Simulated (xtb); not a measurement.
Input for xtb:
```
$ xtb mol.xyz --gfn 1 --chrg 1 --json

# file mol.xyz
4

S      0.00815214    -0.00667796     0.11475350
H     -0.52580220     1.06636048    -0.51777110
H      1.09132467    -0.05802782    -0.69808507
H     -0.69595671    -0.90148537    -0.62019990
```

### Question
What does this run give for the partial charges in atom order, HOMO-LUMO gap?

### Answer

The partial charges in atom order is S1 0.10, H2 0.30, H3 0.30, H4 0.30. The HOMO-LUMO gap comes out as 8.92 eV.
